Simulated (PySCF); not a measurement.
**Ionisation energy of U⁷⁵⁺ by level of theory**

U⁷⁵⁺ [Ne] 3s2 3p5 (2P) → U⁷⁶⁺ [Ne] 3s2 3p4 (3P), as a difference of total energies. All numbers are calculated (PySCF 2.14, scalar relativity by spin-free X2C-1e, in an even-tempered Gaussian basis (17 s from 25 bohr⁻², ratio 2.5; 13 p from 33 bohr⁻², ratio 2.5; 4 d from 130 bohr⁻², ratio 2.7; 4 f from 200 bohr⁻², ratio 2.7)). Correlated levels: outer shells: 1s2 frozen; virtual orbitals above 40 to 60 times the deepest correlated orbital energy dropped. The calculations carry no spin-orbit coupling.

```tsv
method	ionisation energy (eV)
UHF	10177.0
MP2 (outer shells)	10178.4
SCS-MP2 (outer shells)	10178.3
CCSD (outer shells)	10178.4
CCSD(T) (outer shells)	10178.4
```

Spin-orbit coupling is strong in these open shells (close to jj coupling). The scalar numbers leave it out and a first-order estimate fails, so it can dominate the gap to the real levels.

Breit and QED terms and the two-electron picture change are absent.

For comparison: 9870 ± 100 eV (theoretical estimate listed by NIST; NIST Atomic Spectra Database, ionization energies).
